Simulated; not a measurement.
Gas-phase electronic energies from the program, PBE0-D4/def2-TZVP geometries. CCSD(T)/CBS is the MP2 limit (def2-TZVPP, def2-QZVPP) plus CCSD(T) − MP2 in def2-TZVPP, frozen cores. This one scheme is used for every species. For Ge outer-core shells are correlated without core-valence functions, which leaves a few kJ/mol of doubt a bond. Scalar relativity is left out up to krypton. Each species was taken in one conformer, which may not be the lowest.

Consider the ligand exchange at a Ge–C bond: `[CH3][GeH2][CH2]N` + `C[SiH2]O` → `C[SiH2][O][GeH2][CH3]` + CH₃NH₂.

`[CH3][GeH2][CH2]N`:

Z-matrix (Å, degrees):
```
C
Ge 1 1.956
H 1 1.091 2 110.5
H 1 1.091 2 110.3 3 -120.0
H 1 1.091 2 110.6 3 120.1
C 2 1.967 1 110.6 3 59.3
H 2 1.547 1 109.8 3 -59.7
H 2 1.540 1 110.3 3 -178.9
N 6 1.455 2 110.4 1 -172.2
H 6 1.101 2 108.6 1 -45.3
H 6 1.094 2 106.9 1 69.5
H 9 1.012 6 111.0 2 61.8
H 9 1.013 6 111.2 2 -179.2
```

`C[SiH2]O`:

Cartesian coordinates in Å:
```
C 0.682 0.406 -0.864
Si -0.592 0.116 0.464
O -0.752 -1.481 0.853
H 0.724 1.469 -1.122
H 0.438 -0.155 -1.769
H 1.680 0.106 -0.533
H -1.937 0.534 -0.002
H -0.221 0.911 1.672
H -0.021 -1.906 1.301
```

`C[SiH2][O][GeH2][CH3]`:

```xyz
15

C     1.048    0.969    1.664
Si    0.226   -0.705    1.710
O    -0.773   -0.926    0.435
Ge   -0.507   -1.026   -1.323
C    -0.904    0.718   -2.078
H     0.306    1.771    1.648
H     1.679    1.109    2.547
H     1.685    1.074    0.781
H     1.284   -1.758    1.726
H    -0.594   -0.836    2.943
H    -1.464   -2.118   -1.829
H     0.963   -1.436   -1.557
H    -0.217    1.465   -1.678
H    -0.805    0.695   -3.165
H    -1.925    1.005   -1.823
```

CH₃NH₂:

Z-matrix (Å, degrees):
```
C
N 1 1.453
H 1 1.092 2 109.4
H 1 1.100 2 115.4 3 -121.6
H 1 1.092 2 109.4 3 116.8
H 2 1.012 1 110.6 3 62.6
H 2 1.012 1 110.6 3 -179.3
```

```csv
species,CCSD(T)/CBS(def2) energy (Eh)
`[CH3][GeH2][CH2]N`,-2212.32934
`C[SiH2]O`,-405.96945
`C[SiH2][O][GeH2][CH3]`,-2522.57177
CH₃NH₂,-95.75281
```

Question: Work out ΔE.

Answer: ΔE = (-2522.57177) + (-95.75281) − (-2212.32934) − (-405.96945) = -0.02579 Eh = -67.7 kJ/mol.

Largest T1 diagnostic among the species: 0.011.

In def2-TZVPP, CCSD(T) changes the Hartree–Fock value by +18.8 kJ/mol (the triples alone add +1.4 kJ/mol) and MP2 changes it by +19.5 kJ/mol. From PBE to PBE0 (25 % exact exchange), in def2-TZVPP and without D4, ΔE moves by −3.6 kJ/mol.

Wall-clock times of runs on species here (7 to 15 atoms): PBE0-D4/def2-TZVPP single point (4 runs), 1.1 to 6 s each on 2 to 4 threads, plus one NVIDIA H100 GPU for one of the runs; CCSD(T)/def2-QZVPP single point, 12 s on one NVIDIA H100 GPU, with 2 threads; PBE0-D4/def2-TZVP relaxation (4 runs), 4.4 to 85 s each on 2 to 4 threads, plus one NVIDIA H100 GPU for one of the runs; PBE0-D4/def2-TZVP vibrational analysis (2 runs), 25 s to 2.1 min each on 2 threads. They ran on AMD EPYC 7R13 or Arm Neoverse V1 (where recorded). Some hosts and some GPUs were shared with other jobs. The program was a development build.
